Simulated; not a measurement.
All-electron atom: Bk III in [Rn] 5f9. Method: non-relativistic Kohn-Sham, Tao-Mo meta-GGA, spin-polarised, spherical densities, point nucleus; open shells are filled with parallel spins first (spin-orbit coupling, left out, can overturn this in heavy ions); meta-GGA in the generalised Kohn-Sham scheme; relativity is left out, which matters for an element this heavy; computed with a radial shooting solver on a logarithmic mesh with Libxc functionals.

Normalised radial functions P(r) = r R(r), r in bohr:

r	6p down	5f up
0.0005156	0.0002	0.0000
0.0008007	0.0005	0.0000
0.001253	0.0013	0.0000
0.001946	0.0030	0.0000
0.003046	0.0069	0.0000
0.004729	0.0153	0.0000
0.007401	0.0329	0.0000
0.01149	0.0644	0.0003
0.01799	0.1118	0.0014
0.02793	0.1524	0.0063
0.04371	0.1218	0.0266
0.06788	-0.0434	0.0927
0.1062	-0.2136	0.2563
0.165	-0.0273	0.4808
0.2582	0.3003	0.4814
0.4009	-0.0681	-0.0689
0.6275	-0.4311	-0.8350
0.9743	0.2828	-1.0030
1.525	0.8796	-0.6218
2.368	0.5753	-0.2347
3.706	0.1361	-0.0476
5.754	0.0095	-0.0040

6p down: eigenvalue -33.768 eV, 4 radial nodes at r = 0.0620, 0.170, 0.383, 0.853 bohr, <r> = 1.80 bohr, 90 % of the charge inside 2.60 bohr. 5f up: eigenvalue -24.952 eV, 1 radial node at r = 0.385 bohr, <r> = 1.11 bohr, 90 % of the charge inside 1.75 bohr.

The calculation behind this took 0.23 s on one thread (processor not recorded).
